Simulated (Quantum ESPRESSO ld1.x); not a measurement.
Results of a calculation; reference values are marked as such.
Problem. The mean radii <r> (bohr) of the occupied orbitals of an atom or ion are listed with their occupations. Code: ld1.x of Quantum ESPRESSO 7.5. Model: scalar-relativistic Kohn-Sham, LDA (Slater exchange, Perdew-Zunger correlation), spin-polarised, spherical densities, point nucleus.

| orbital | occ. | <r> |
|---|---|---|
| 1s | 2 | 0.01364 |
| 2s | 2 | 0.05718 |
| 2p | 6 | 0.05326 |
| 3s | 2 | 0.1452 |
| 3p | 6 | 0.1484 |
| 3d | 10 | 0.1341 |
| 4s | 2 | 0.2852 |

Name the element and its charge. Open shells, if any, are filled with parallel spins first.

Solution. Z = 92, uranium, charge +62: U62+ in [Ar] 3d10 4s2. The 1s radius gives Z: for a bare nucleus <r> = (2 gamma + 1)/(2Z) with gamma = sqrt(1 - (Z/c)^2), 0.01349 bohr for Z = 92, and screening makes it slightly larger (0.01364 here). The occupations add up to 30, and the charge is Z minus that.

Cost: the run behind this needed 0.66 s of wall time on one thread (processor not recorded).
